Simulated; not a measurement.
Reactions of `FBC1N[SiH2]1`.

Computed with an electronic-structure code on PBE0-D4/def2-TZVP structures; ΔE is electronic, products minus reactants. CCSD(T)/CBS is the MP2 limit (def2-TZVPP, def2-QZVPP) plus CCSD(T) − MP2 in def2-TZVPP, frozen cores. This one scheme is used for every species. DFT in def2-TZVPP. For Se outer-core shells are correlated without core-valence functions, which leaves a few kJ/mol of doubt a bond. Scalar relativity is left out up to krypton. Each species was taken in one conformer, which may not be the lowest.

| reaction | HF/CBS(def2) (eV) | B2PLYP (eV) | PBE-D4 (eV) |
| --- | --- | --- | --- |
| `FBC1N[SiH2]1` + trimethylsilanol → `C[Si](C)(C)OBF` + `C1N[SiH2]1` | -1.46 | -1.30 | -1.17 |
| `FBC1N[SiH2]1` + NH₃ → `NC1N[SiH2]1` + `BF` | 0.87 | 0.98 | 1.02 |
| `FBC1N[SiH2]1` + H₂O → `OC1N[SiH2]1` + `BF` | 0.99 | 1.13 | 1.18 |
| `FBC1N[SiH2]1` + `C#C[SeH]` → `C#C[Se]BF` + `C1N[SiH2]1` | -0.35 | -0.37 | -0.37 |
| `FBC1N[SiH2]1` + H₂O → `OBF` + `C1N[SiH2]1` | -1.41 | -1.27 | -1.14 |
| `FBC1N[SiH2]1` + ethanol → `CCOBF` + `C1N[SiH2]1` | -1.41 | -1.29 | -1.16 |
| `FBC1N[SiH2]1` + H₂Se → `FB[SeH]` + `C1N[SiH2]1` | -0.38 | -0.38 | -0.37 |

(1) Give the CCSD(T)/CBS values in the same order. (Estimate.)

Largest T1 diagnostic: 0.013, for `FBC1N[SiH2]1`.

Results:

(1) Computed: -1.27, 1.02, 1.23, -0.37, -1.16, -1.23, -0.38 eV.

Wall-clock times of runs on species here: PBE0-D4/def2-TZVP vibrational analysis (14 runs), 0.8 s to 2.8 min each. They ran on 2 to 4 threads of various AMD EPYC, Arm Neoverse and Intel Xeon processors (where recorded), plus one NVIDIA H100 GPU for one of the runs. Some shared hosts and GPUs; development build.
